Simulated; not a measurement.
The numbers below are computed, except where a source is named.
Species: Rh II. Configuration: [Kr] 4d8 (the NIST ground configuration).

Code: a radial shooting solver on a logarithmic mesh with Libxc functionals. Model: scalar-relativistic Kohn-Sham, BLYP, spin-polarised, spherical densities, finite nucleus; open shells are filled with parallel spins first (spin-orbit coupling, left out, can overturn this in heavy ions); Fermi nuclear charge, rms radius 4.4945 fm.

Energy parts (hartree):
part                        energy
total                  -4784.34033
kinetic                 4954.97079
electron-nucleus      -11535.19535
Hartree                 1934.79853
exchange-correlation    -138.91430

Orbitals (lengths in bohr, moments of r in powers of bohr; <r^-3> diverges for s and p1/2):
orbital  occ.  eigenvalue (hartree)  <r^-3>     <r^2>      <r>
1s up       1             -847.0592       -  0.001438  0.03263
1s down     1             -847.0593       -  0.001438  0.03263
2s up       1             -123.0452       -   0.02374   0.1419
2s down     1             -123.0344       -   0.02374   0.1419
2p up       3             -110.3165    3246   0.01869   0.1237
2p down     3             -110.3083    3246   0.01869   0.1237
3s up       1             -22.20639       -    0.1748   0.3908
3s down     1             -22.20078       -    0.1748   0.3908
3p up       3             -18.02310   564.9    0.1773   0.3906
3p down     3             -18.01674   564.7    0.1773   0.3906
3d up       5             -11.33031   76.54    0.1641   0.3705
3d down     5             -11.32045   76.52    0.1640   0.3704
4s up       1              -3.33363       -     1.090   0.9806
4s down     1              -3.28610       -     1.088   0.9793
4p up       3              -2.15617   88.77     1.344    1.082
4p down     3              -2.10651   89.20     1.343    1.082
4d up       5              -0.51749   6.455     2.903    1.540
4d down     3              -0.47166   6.328     3.041    1.569
5s up       0              -0.40969       -     9.865    2.946
5s down     0              -0.39186       -     10.31    3.011
5p up       0              -0.23741   5.434     16.61    3.809
5p down     0              -0.22802   4.949     17.48    3.909

The highest occupied level is 4d down at -12.835 eV. For comparison, the ionisation energy in NIST's Atomic Spectra Database is 18.080 eV (semi-empirical). In exact Kohn-Sham theory the highest level is minus the ionisation energy, but local and semilocal functionals leave it too shallow, through self-interaction and a potential that decays too fast; potentials with the right tail come closer. Summed over all electrons, <r^2> = 37.09 bohr^2, which gives a Langevin (diamagnetic) susceptibility term of -29.4 x 10^-6 cm^3/mol. The electron density at the nucleus is 1.238e+05 e/bohr^3 (large components only). The spin density at the nucleus is -1.455 e/bohr^3 (1s -0.028, 2s -0.561, 3s 0.259, 4s -1.125). Spin moment in Bohr magnetons: 2.

The run behind this took 0.23 s (wall time) on one thread (processor not recorded).
